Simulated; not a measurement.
Reactions of CH$_{5}$FGeS (`[CH3][GeH]([F])[SH]`).

Isolated molecules relaxed with PBE0-D4/def2-TZVP; ΔE leaves out vibrations. CCSD(T)/CBS adds triple-zeta CCSD(T) − MP2 to the extrapolated MP2 energy (def2 sets, frozen cores). This one scheme is used for every species, atoms too. Functionals use def2-TZVPP. B3LYP here is the variant with VWN-RPA as its local correlation; programs differ in this. Open shells (•) are unrestricted, without spin–orbit coupling. Spin–orbit coupling would lower the free atoms: a little for Cl, F. For Ge outer-core shells are correlated without core-valence functions, so the limit isn't a true one: a few kJ/mol of doubt a bond, and 10 to 20 or more in all where bonds break to atoms. Scalar relativity is left out up to krypton. Each species was taken in one conformer, which may not be the lowest.

```json
{"reaction": "`[CH3][GeH]([F])[SH]` → CH₄ + `[F][Ge][SH]`", "r2SCAN-D4 (eV)": "0.40", "PBE-D4 (eV)": "0.21", "PBE0-D4 (eV)": "0.42", "B3LYP-D4 (eV)": "0.13"}
{"reaction": "`[CH3][GeH]([F])[SH]` + `BB(C)C` → `[BH2][GeH]([CH3])[F]` + `CB(C)S`", "r2SCAN-D4 (eV)": "-0.33", "PBE-D4 (eV)": "-0.34", "PBE0-D4 (eV)": "-0.35", "B3LYP-D4 (eV)": "-0.33"}
{"reaction": "`[CH3][GeH]([F])[SH]` + `CC(C)(C)N` → `[CH3][GeH]([F])[NH]C(C)(C)C` + H₂S", "r2SCAN-D4 (eV)": "0.37", "PBE-D4 (eV)": "0.39", "PBE0-D4 (eV)": "0.38", "B3LYP-D4 (eV)": "0.32"}
{"reaction": "`[CH3][GeH]([F])[SH]` + `CCO` → `CC[O][GeH]([CH3])[F]` + H₂S", "r2SCAN-D4 (eV)": "0.08", "PBE-D4 (eV)": "0.15", "PBE0-D4 (eV)": "0.14", "B3LYP-D4 (eV)": "0.05"}
{"reaction": "`[CH3][GeH]([F])[SH]` → `F[CH2][GeH2][SH]`", "r2SCAN-D4 (eV)": "1.93", "PBE-D4 (eV)": "1.82", "PBE0-D4 (eV)": "1.86", "B3LYP-D4 (eV)": "1.87"}
{"reaction": "`[CH3][GeH]([F])[SH]` + Cl• → `[CH3][Ge]([F])[SH]`• + HCl", "r2SCAN-D4 (eV)": "-0.99", "PBE-D4 (eV)": "-1.11", "PBE0-D4 (eV)": "-0.93", "B3LYP-D4 (eV)": "-0.90"}
{"reaction": "`[CH3][GeH]([F])[SH]` + `COB1C[SiH2]1` → `C[O][Ge]([CH3])([F])[SH]` + `B1C[SiH2]1`", "r2SCAN-D4 (eV)": "0.86", "PBE-D4 (eV)": "0.89", "PBE0-D4 (eV)": "0.91", "B3LYP-D4 (eV)": "0.88"}
{"reaction": "`[CH3][GeH]([F])[SH]` → F• + `[CH3][GeH][SH]`•", "r2SCAN-D4 (eV)": "5.56", "PBE-D4 (eV)": "5.67", "PBE0-D4 (eV)": "5.48", "B3LYP-D4 (eV)": "5.50"}
{"reaction": "`[CH3][GeH]([F])[SH]` → `[CH3][Ge]([F])[SH]`• + H•", "r2SCAN-D4 (eV)": "3.61", "PBE-D4 (eV)": "3.50", "PBE0-D4 (eV)": "3.62", "B3LYP-D4 (eV)": "3.66"}
{"reaction": "`[CH3][GeH]([F])[SH]` + H• → `[CH3][Ge]([F])[SH]`• + H₂", "r2SCAN-D4 (eV)": "-1.05", "PBE-D4 (eV)": "-1.04", "PBE0-D4 (eV)": "-0.91", "B3LYP-D4 (eV)": "-1.13"}
```

Q: Give the CCSD(T)/CBS values in the same order. (Estimate.)

A: the program gave: 0.40, -0.40, 0.27, 0.03, 1.95, -0.77, 0.80, 5.78, 3.90, -0.88 eV.

Largest T1 diagnostic: 0.015, for `[F][Ge][SH]`.

Wall-clock times of runs on species here (2 to 22 atoms): PBE-D4/def2-TZVPP single point (19 runs), 0.1 to 14 s each on 2 to 6 threads, plus one NVIDIA H100 GPU for 3 of the runs; B3LYP-D4/def2-TZVPP single point (19 runs), 0.1 to 11 s each on 2 to 6 threads, plus one NVIDIA H100 GPU for 3 of the runs; PBE0-D4/def2-TZVP relaxation (19 runs), 0.15 to 72 s each on 2 to 6 threads, plus one NVIDIA H100 GPU for 3 of the runs; PBE0-D4/def2-TZVP vibrational analysis (13 runs), 0.15 s to 5.1 min each on 2 to 4 threads. They ran on various AMD EPYC, Arm Neoverse and Intel Xeon processors (where recorded). Some hosts and some GPUs were shared with other jobs. The program was a development build.
